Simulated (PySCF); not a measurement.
Species: C₂H₄N₂O₂Si.
Bonds: O1–Si2, Si2–C3, C3–N4 (aromatic), N4–C5 (aromatic), C5–O6 (aromatic), O6–N7 (aromatic), C3–N7 (aromatic). Hydrogens: H8 on O1; H9, H10 on Si2; H11 on C5.

Computed geometry: PBE0-D3(BJ)/def2-SVP, gas phase.

Problem. List the bond lengths, angles and torsions at this level.

Solution. 
```
           bond  length (Å)     order
         O1–Si2       1.658    single
         Si2–C3       1.891    single
          C3–N4       1.377  aromatic
          N4–C5       1.291  aromatic
          C5–O6       1.328  aromatic
          O6–N7       1.369  aromatic
          C3–N7       1.308  aromatic
          O1–H8       0.966    single
Si2–H9, Si2–H10       1.488    single
         C5–H11       1.090    single
```

Bonds in one row agree within 0.01 Å and their mean is given. Orders are formal, as drawn. A selection of angles:
```
     angle  degrees
 Si2–O1–H8    113.5
 O1–Si2–C3    105.1
 O1–Si2–H9    112.0
 C3–Si2–H9    108.9
H9–Si2–H10    109.8
 Si2–C3–N4    128.7
 Si2–C3–N7    118.1
  N4–C3–N7    113.2
  C3–N4–C5    102.0
  N4–C5–O6    113.9
 N4–C5–H11    128.9
 O6–C5–H11    117.2
  C5–O6–N7    106.4
  C3–N7–O6    104.6
```

Dihedral angles: O1–Si2–C3–N4 180° (antiperiplanar); H8–O1–Si2–C3 1° (synperiplanar).

O6 (ring oxygen) is bent (angle 106.4°). The 7 heavy atoms lie in one plane (0.004 Å rms). Of the pairs four or more bonds apart, N7···H8 is among the closest relative to their van der Waals radii: 2.42 Å, 88 % of the sum of Bondi's values. The 5-membered ring C3–N4–C5–O6–N7 has internal angles of 102.0° to 113.9° (sum 540°, against 540° for a flat polygon); it is planar, 0.00 Å rms from its mean plane, widest ring torsion 0°. N4 (pyridine-type nitrogen) is bent (angle 102.0°). N7 (pyridine-type nitrogen) is bent (angle 104.6°). The C–N distances run from 1.291 Å (N4–C5, aromatic) to 1.377 Å (C3–N4, aromatic), a spread of 0.086 Å.

Point group: Cs (every atom within 0.08 Å of its image). PBE0-D3(BJ)/def2-SVP frequencies: not computed here. The numbers are those of one conformer (H–O1–Si2–C3 1°, O1–Si2–C3–N4 180°).

Cost: the calculation behind this (11 atoms in its input) took 75 s of wall time on one thread of Arm Neoverse V1, with a peak memory of 0.62 GiB. The host was shared, so the time is rough.
